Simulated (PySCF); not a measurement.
**Computed properties of Si(Cl)2(I)(Me) (CH₃Cl₂ISi), SMILES C[Si](Cl)(Cl)I**

Si(Cl)2(I)(Me) (CH3Cl2ISi), SMILES Cl[Si](I)(Cl)C. Coordinates come from a B3LYP-D3(BJ)/def2-SVP optimisation. The def2 effective core potentials stand for the cores of I; spin–orbit coupling is left out. The values are those of a single conformer. All values are computed for the isolated molecule unless a solvent is named; none is compared with measurement here.

**Structure.** The optimised structure has Cs symmetry. All 18 harmonic modes at B3LYP-D3(BJ)/def2-SVP (PySCF) are real, so it is a minimum. With heavy atoms numbered as in [CH3:1][Si:2]([Cl:3])([Cl:4])[I:5], the shortest bond between them is C1–Si2 at 1.859 Å and the longest Si2–I5 at 2.459 Å.

**Vibrations.** The strongest infrared lines (harmonic, unscaled, degenerate partners summed) lie at 511 cm⁻¹ (128 km/mol, Si 49 %, Cl 40 %), 576 cm⁻¹ (116 km/mol, Si 57 %, Cl 36 %), 810 cm⁻¹ (98 km/mol, H 73 %, C 20 %). The softest mode is at 119 cm⁻¹ and the zero-point energy is 26.1 kcal/mol.

**Electronic structure.** B3LYP/def2-TZVP (PySCF) places the frontier levels at -7.68 and -1.32 eV, a gap of 6.36 eV, and gives a dipole moment of 1.87 D and a mean polarisability of 91.6 bohr³. PBE/def2-TZVP (PySCF) at the same geometry gives -6.77 and -1.95 eV, so its gap is 1.54 eV narrower. An orbital gap is neither the optical nor the fundamental gap.

**Excitations.** TDA-CAM-B3LYP/def2-SVPD (PySCF) has S1 at 5.45 eV (227 nm, f = 0.007, weak); the most intense of the 10 singlets computed lies at 7.46 eV (f = 0.10). T1 (TDA) is at 4.93 eV, 0.52 eV under S1. TDA-PBE/def2-SVPD (PySCF) puts S1 at 4.93 eV. No vertical singlet excitation falls in the visible range (under 3.1 eV).
